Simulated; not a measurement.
Consider the redistribution: `BB[SiH3]` + `C[Si]1(O)[BH][AlH]1` → `C[Si]1([SiH3])[BH][AlH]1` + `BBO`.

Program: an electronic-structure code. Geometries: PBE0-D4/def2-TZVP. ΔE: electronic, gas phase. CBS: MP2 limit from def2 TZ/QZ plus the TZ coupled-cluster correction, frozen cores. DFT in def2-TZVPP. One conformer a species, not always the lowest. Close contacts that the SMILES don't draw, and that count in the energies: H···Al 1.90 Å in `C[Si]1([SiH3])[BH][AlH]1`.

```json
{"level": "PBE-D4", "ΔE (eV)": "-0.78"}
{"level": "RPA@PBE/def2-TZVPP", "ΔE (eV)": "-0.80"}
{"level": "HF/def2-SVP", "ΔE (eV)": "-0.96"}
{"level": "HF/def2-TZVPP", "ΔE (eV)": "-0.66"}
```

Problem. What does CCSD(T)/CBS give? (An estimate is asked.)

Solution. The calculation gave: -0.78 eV. The listed levels differ from it by 0.00, -0.02, -0.18, 0.12 eV.

Largest T1 diagnostic among the species: 0.016.

Leaving LDA and LC-ωPBE aside and taking each functional with its dispersion term where it has one, the values, not all of them listed here, spread over 0.23 eV, from PBE-QIDH to BLYP-D4. From r2SCAN to r2SCAN0 (25 % exact exchange), in def2-TZVPP and without D4, ΔE moves by −0.05 eV.

CCSD(T)/CBS has its own doubt, a few kJ/mol and more with outer-core shells, so smaller differences from it don't rank the levels.

Wall times of runs on species here (7 to 13 atoms): BLYP-D4/def2-TZVPP single point (4 runs), 1.1 to 3.3 s each; PBE0-D4/def2-TZVP vibrational analysis (4 runs), 35 s to 3.8 min each. They ran on 2 to 4 threads of Arm Neoverse V2 or Intel Xeon Platinum 8581C (where recorded). Some hosts were shared, so the times are rough. The program was a development build.
